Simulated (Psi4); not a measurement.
Someone meant to run MP2/pcseg-1 run with Psi4 on H3OSi, charge +1, singlet, at a GFN2-xTB geometry.

Psi4 was given this input:
```
memory 2 GB

molecule mol {
1 1
O     0.968061   -0.292747   -0.018010
Si   -0.526718    0.137832    0.008496
H     1.907151   -0.081403   -0.005379
H    -0.914602    1.533462    0.093401
H    -1.362990   -1.039731   -0.062880
symmetry d2h
}

set {
  basis pcseg-1
  reference rhf
}

energy('mp2')
print_variables()
```

The log (banner, timings and long lists left out):

```
Traceback (most recent call last):
  File "psi4", line 375, in <module>
  File "<string>", line 15, in <module>
  File "site-packages/psi4/driver/molutil.py", line 288, in geometry

RuntimeError:
Fatal Error: User specified point group (D2h) is not a subgroup of the highest detected point group (C1). If this is because the symmetry increased, try to start the calculation again from the last geometry, after checking any symmetry-dependent input, such as DOCC.
The most recent 5 function calls were:

psi::PsiException::PsiException(std::__cxx11::basic_string<char, std::char_traits<char>, std::allocator<char> >, char const*, int)
psi::Molecule::update_geometry()

Printing out the relevant lines from the Psithon --> Python processed input file:
    from psi4.driver.wrapper_database import database, db, DB_RGT, DB_RXN
    from psi4.driver.wrapper_autofrag import auto_fragments
    psi4_io = core.IOManager.shared_object()
    core.set_memory_bytes(2000000000)

--> mol = geometry("""
    1 1
    O     0.968061   -0.292747   -0.018010
    Si   -0.526718    0.137832    0.008496
    H     1.907151   -0.081403   -0.005379
    H    -0.914602    1.533462    0.093401

!----------------------------------------------------------------------------------!
!                                                                                  !
! Fatal Error: User specified point group (D2h) is not a subgroup of the highest   !
!     detected point group (C1). If this is because the symmetry increased, try to !
!     start the calculation again from the last geometry, after checking any       !
!     symmetry-dependent input, such as DOCC.                                      !
! The most recent 5 function calls were:                                           !
! psi::PsiException::PsiException(std::__cxx11::basic_string<char,                 !
!     std::char_traits<char>, std::allocator<char> >, char const*, int)            !
! psi::Molecule::update_geometry()                                                 !
!                                                                                  !
!----------------------------------------------------------------------------------!
```

### Question
Diagnose this run.

### Answer
A point group was forced that the molecule lacks. The program stops before any SCF cycle: `Fatal Error: User specified point group (D2h) is not a subgroup of the highest`. Mend: drop the line.
```diff
-symmetry d2h
 }
```
The mended run converges to -365.50731 Eh.
